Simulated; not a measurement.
Values are calculated unless marked as measured or tabulated.
Level of theory: non-relativistic Kohn-Sham, PBE, spin-unpolarised, spherical densities, point nucleus (a radial shooting solver on a logarithmic mesh with Libxc functionals). Each species is in its NIST ground configuration. Rank Ti+, Zr+, Hf+, Rf+ by radius at which the density is 0.001 e/bohr^3 (bohr), largest first.

Answer. Rf+ 4.94, Hf+ 4.73, Zr+ 4.50, Ti+ 4.20.

Run times: 8 timed runs behind this took 0.09 to 0.21 s of wall time each (median 0.15 s), on one thread (processor not recorded).
